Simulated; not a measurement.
Species: Lr3+. Configuration: [Rn] 5f14 (the NIST ground configuration). Method: Dirac Kohn-Sham, PBE, spin-unpolarised, spherical densities, point nucleus; computed with a radial shooting solver on a logarithmic mesh with Libxc functionals.

Normalised radial functions P(r) = r R(r) (large component), r in bohr:

```
   r/bohr * 5d5/2, o 6p1/2, + 6p3/2 (the largest magnitude, 1.39, reaches the edge; | marks zero, & curves that meet)
 0.002113                             &o
 0.003281                             &o
 0.005095                             *+o
 0.007911                             *+ o
  0.01228                             |*+ o
  0.01907                             |* +o
  0.02961                             |  &*
  0.04598                            o|+      *
   0.0714                        o +  |          *
   0.1109                         +o  |      *
   0.1721                    *        |  +  o
   0.2673               *             |  o  +
    0.415                   o   +     |        *
   0.6444                       +     o                          *
        1                             |            +  *  o
    1.541                             |  *            o +
    2.393                             *    o  +
    3.715                             &+
```

5d5/2: eigenvalue -175.92 eV, 2 radial nodes at r = 0.137, 0.363 bohr, <r> = 0.715 bohr, 90 % of the charge inside 1.04 bohr. 6p1/2: eigenvalue -69.979 eV, 4 radial nodes at r = 0.0426, 0.128, 0.294, 0.648 bohr, <r> = 1.30 bohr, 90 % of the charge inside 1.86 bohr. 6p3/2: eigenvalue -51.194 eV, 4 radial nodes at r = 0.0541, 0.151, 0.340, 0.749 bohr, <r> = 1.56 bohr, 90 % of the charge inside 2.25 bohr.

The run behind this took 0.24 s of wall time on one thread (processor not recorded).
